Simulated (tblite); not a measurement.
C₆H₇OS (doublet state).
Cartesian coordinates in Å at the GFN2-xTB level; atoms count from 1:
```xyz
15
C6H7OS angstrom
C      2.631   -0.325    0.856
C      1.947   -0.378   -0.129
C      1.173   -0.534   -1.341
O      1.565   -1.265   -2.254
C     -0.059    0.177   -1.388
C     -0.594    1.005   -0.296
C     -1.763    0.308    0.438
S     -1.197   -1.040    1.517
H      3.218   -0.256    1.725
H     -0.672    0.024   -2.265
H      0.185    1.244    0.431
H     -1.003    1.933   -0.709
H     -2.259    1.011    1.106
H     -2.485   -0.090   -0.274
H     -0.692   -1.805    0.550
```

Level: GFN2-xTB in tblite, geometry and Hessian alike; calculated harmonic values, unscaled, isolated species. This tight-binding method is rough: wavenumbers can miss measured ones by several per cent, in bad cases by 10 to 20. Modes of hydrogen on sulfur can be 10 to 20 % off. One conformer, not necessarily the lowest. Open shells enter through the occupations alone, without spin polarisation, and single modes of such species can be off by tens of per cent.

Harmonic wavenumbers (cm⁻¹): 33.9, 53.8, 109.6, 137.1, 216.2, 217.2, 259.6, 305.4, 383.3, 485.6, 543.2, 555.9, 656.5, 679.2, 691.2, 733.7, 751.9, 783.6, 918.9, 930.7, 985.7, 1070.5, 1155.5, 1174.3, 1220.1, 1253.7, 1275.6, 1367.6, 1430.7, 1444.3, 1545.0, 2234.3, 2425.1, 2933.6, 2988.1, 2998.5, 3009.9, 3077.1, 3375.6.

A = 2367, B = 1162, C = 971.0 MHz; mass 127.022 u (most abundant isotopes); point group C1, symmetry number 1; spin multiplicity 2.

Problem. Zero-point energy?

Solution. ½Σν̃ = 23206 cm⁻¹ = 66.35 kcal/mol.

Problem. What is S at 400 K and 1 bar for an ideal gas of classical rigid rotors and harmonic oscillators?

Solution. Translation 41.92, rotation 30.05, vibration 37.90, spin (R ln 2) 1.38: S = 111.2 cal/(mol K).

Problem. And Cp and H(400 K) − H(0)?

Solution. Cp = 43.34 cal/(mol K), of which vibrations give 35.39 (their classical limit is 39 R = 77.5); H(400 K) − H(0) = 10.73 kcal/mol without the zero-point energy, 7.55 from vibrations.

Problem. How do the functions run with temperature in this model?

Solution. 
```csv
T (K),S (cal/(mol K)),Cp (cal/(mol K)),H − H(0) (kcal/mol),G − H(0) (kcal/mol),ln q(vib)
150,80.0,22.8,2.35,-9.65,3.39
250,93.7,31.6,5.07,-18.36,5.93
298.15,99.7,35.7,6.69,-23.02,7.12
600,131.1,54.4,20.58,-58.06,14.16
900,155.2,64.6,38.55,-101.14,20.40
```

q(vib) and H(0) count from the zero-point level.

Problem. Blend soft modes into free rotors: weight 1/[1 + (100 cm⁻¹/ν̃)⁴] for the oscillator and the rest for a rotor with moment μB/(μ + B), μ = h/(8π²ν), B = 10⁻⁴⁴ kg m². What vibrational entropy results?

Solution. 34.14 cal/(mol K) in place of 37.90, which changes −T·S at 400 K by +1.50 kcal/mol.

Problem. What must be added to the electronic energy to get the Gibbs energy at 400 K and 1 bar?

Solution. ZPE + [H(400 K) − H(0)] − T·S = 66.35 + 10.73 − 44.50 = 32.58 kcal/mol.

Problem. Which modes carry the vibrational entropy at 400 K?

Solution. 33.9 cm⁻¹: 6.17; 53.8 cm⁻¹: 5.25; 109.6 cm⁻¹: 3.85; 137.1 cm⁻¹: 3.41; 216.2 cm⁻¹: 2.54; 217.2 cm⁻¹: 2.53 cal/(mol K); the other 33 give 14.15 together.

Hindered rotation and anharmonicity are outside this model. Other conformers, if any are populated, would add a mixing term that is left out. The structure is chiral; the term R ln 2 for an equal mix with its mirror image is left out.

On Arm Neoverse V1, one thread, no GPU (shared host), this took 0.48 s wall. This covers the Hessian and the dipole derivatives.
